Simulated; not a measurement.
PBE against PBE0 for PtS. Each level is taken at its own relaxed geometries (where no basis is named, def2-TZVP with def2 ECPs; DFT functionals carry a dispersion term only where D3 is named).

The structure compared is the lowest at PBE0 among those that both levels reach and that pass the checks made (modes over 15 cm⁻¹, clear bonding, no singlet with degenerate open orbitals and, where defined, T1 under 0.022 for singlets or 0.03 for open shells and <S²> within 0.1 of the pure value). Its geometry at PBE0:

```xyz
2

Pt    -0.0147    -0.0361    -1.0205
S      0.0147     0.0361     1.0205
```
Charge 0, spin multiplicity 3.

```
quantity                            PBE  r2SCAN  r2SCANh  B3LYP (VWN5)   PBE0  CAM-B3LYP
----------------------------------  ---  ------  -------  ------------  -----  ---------
quintet above triplet (kcal/mol)      ?    45.8     45.1          45.6   44.9       43.8
mean S–Pt bond of the triplet (Å)     ?   2.043    2.038         2.065  2.042      2.048
highest mode of the triplet (cm⁻¹)    ?     530      537           504    530        527
```

### Question
Estimate the withheld PBE values from the levels shown.

### Answer

- quintet above triplet (kcal/mol), PBE: 46.9
- mean S–Pt bond of the triplet (Å), PBE: 2.059
- highest mode of the triplet (cm⁻¹), PBE: 508

PBE − PBE0: quintet above triplet (kcal/mol) +2.1; mean S–Pt bond of the triplet (Å) +0.017; highest mode of the triplet (cm⁻¹) -21.

Energy differences are electronic, without zero-point terms. Open shells are unrestricted. Multiplicity 1 is left out (<S²> = 1.015 at PBE0). The multiplicity alone is fixed; the levels may sit in different spatial states. CCSD(T) was run as well and its T1 diagnostic is 0.038 or more at all its ends: a warning sign that the checks above can't see in DFT.

PBE0 is itself an approximate functional, so these are differences between two approximations. Differences are taken before rounding.
Like structures have the same bonds, angles within 12° and torsions within 30°; open shells and d-metal species must also agree within 0.045 Å and 12 % in the top mode, and such a diatomic may not be both longer by over 0.015 Å and stiffer by over 3 % at one level, to screen out the grossest mismatches of electronic state.
Spin–orbit coupling is left out, which matters for heavy atoms.
Bonds are judged by distance (1.2 times the sum of covalent radii, 1.32 for bridging hydrogen, 1.5 where pieces are held stiffly; atoms across a flat four-ring of two O, N, S or halogen bridges, and doubly bridged s-block atoms, are not joined).
